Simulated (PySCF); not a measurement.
H$_{2}$BrIn, singlet, geometry from GFN2-xTB (such geometries of metal compounds can be far from the true shape) (core potentials on In).

Input for PySCF:
```python
from pyscf import gto, scf, solvent

mol = gto.M(
    atom='''
In   -0.51284494   -0.81904443    0.16059093
H     0.03682229   -1.92658753    1.34168865
H    -1.93351310   -1.10254259   -0.74776384
Br    0.77217408    1.23320877   -0.24179658
''',
    basis='def2-svp',
    ecp={'In': 'def2-svp'},
    verbose=4,
)

mf = scf.RHF(mol)
mf = mf.PCM()
mf.with_solvent.method = 'IEF-PCM'
mf.with_solvent.eps = 7.4257
mf.with_solvent.r_probe = 0.5
mf.kernel()
```

Q: What Mulliken (on the basis functions themselves) charges in atom order does HF/def2-SVP, IEF-PCM(tetrahydrofuran) in PySCF give?

A: In1 0.79, H2 -0.18, H3 -0.18, Br4 -0.43

Q: What HOMO-LUMO gap does HF/def2-SVP, IEF-PCM(tetrahydrofuran) give?

A: 11.61 eV
